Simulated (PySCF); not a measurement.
This PySCF input asks for the NMR shieldings of `[NH2][GeH2][Si@H](C=C)C`, C$_{3}$H$_{11}$GeNSi; the geometry comes from GFN2-xTB.

```python
import basis_set_exchange as bse
import numpy as np
from pyscf import gto, dft
from pyscf.prop import nmr

atoms = """
C    -2.391973   -1.242082    0.421971
C    -1.900153   -0.128075    0.938354
Si   -0.119043    0.444563    0.710946
C    -0.130958    2.156578   -0.125957
Ge    1.092613   -1.113681   -0.596639
N     2.863683   -0.774644   -0.891999
H    -1.778565   -1.905435   -0.172465
H    -3.417145   -1.551829    0.560098
H    -2.554183    0.505459    1.525860
H     0.494124    0.598232    2.047164
H     0.873937    2.564327   -0.196865
H    -0.734702    2.866747    0.430618
H    -0.535079    2.098311   -1.133585
H     0.586172   -1.311683   -2.009899
H     1.139784   -2.512398   -0.019903
H     3.061152    0.056376   -1.433183
H     3.443339   -0.738736   -0.064427
"""
names = dict.fromkeys(["C", "Si", "Ge", "N", "H"], "pcSseg-1")
basis = {el: gto.basis.parse(bse.get_basis(n, elements=[el], fmt="nwchem")) for el, n in names.items()}
mol = gto.M(atom=atoms, basis=basis, charge=0, verbose=0)
mf = dft.RKS(mol, xc="PBE0")
mf.grids.level = 2
mf.grids.alignment = dft.numint.BLKSIZE   # the property module wants whole blocks of grid points
mf.conv_tol = 1e-9
mf.kernel()

calc = nmr.RKS(mf)   # GIAO
C = mf.mo_coeff
Co = C[:, mf.mo_occ > 0]
resp = mf.gen_response(singlet=True, hermi=2)
def vind(x):   # induced exchange potential for any number of trial vectors
    d = np.einsum("pi,xij,qj->xpq", C, 2 * x.reshape(-1, C.shape[1], Co.shape[1]), Co, optimize=True)
    return np.einsum("xpq,pi,qj->xij", resp(d - d.transpose(0, 2, 1)), C, Co, optimize=True).ravel()
mo1, _ = nmr.rhf.solve_mo1(calc, with_cphf=vind)
sigma = calc.kernel(mo1)
for i, s in enumerate(sigma):   # ppm
    w = np.linalg.eigvalsh((s + s.T) / 2)
    print("%2d %-2s iso %8.1f  s11 %8.1f  s22 %8.1f  s33 %8.1f" % (i, mol.atom_pure_symbol(i), w.mean(), *w))
```

**Question.** What are the results?

**Answer.** 
```
 0 C  iso     43.8  s11    -78.6  s22     50.8  s33    159.1
 1 C  iso     42.7  s11    -74.7  s22     29.9  s33    173.1
 2 Si iso    392.0  s11    357.9  s22    403.6  s33    414.6
 3 C  iso    191.6  s11    188.1  s22    191.8  s33    194.9
 4 Ge iso   1471.7  s11   1306.0  s22   1450.2  s33   1659.0
 5 N  iso    285.0  s11    242.4  s22    261.8  s33    350.8
 6 H  iso     25.9  s11     23.0  s22     23.8  s33     30.8
 7 H  iso     25.5  s11     22.8  s22     24.5  s33     29.0
 8 H  iso     25.1  s11     23.2  s22     24.4  s33     27.7
 9 H  iso     27.2  s11     24.5  s22     25.0  s33     31.9
10 H  iso     31.5  s11     26.5  s22     29.5  s33     38.5
11 H  iso     31.2  s11     26.3  s22     28.2  s33     39.1
12 H  iso     31.5  s11     27.1  s22     29.6  s33     37.8
13 H  iso     26.9  s11     20.0  s22     23.3  s33     37.4
14 H  iso     26.8  s11     19.5  s22     23.3  s33     37.8
15 H  iso     32.6  s11     23.9  s22     28.8  s33     45.2
16 H  iso     32.8  s11     24.0  s22     28.5  s33     45.8
```

These numbers come from an equivalent density-fitted implementation of the same equations, which agrees with the script to about 0.01 ppm for H and up to a few tenths of a ppm for heavy atoms, so last digits may differ.

Relativistic effects, spin–orbit coupling among them, are left out; they matter for Ge and for the light atoms bonded to it.

Size and cost of the density-fitted run: 188 basis functions, 56 s wall time on 1 thread of an Arm Neoverse N1, shared host; peak memory 0.78 GiB.
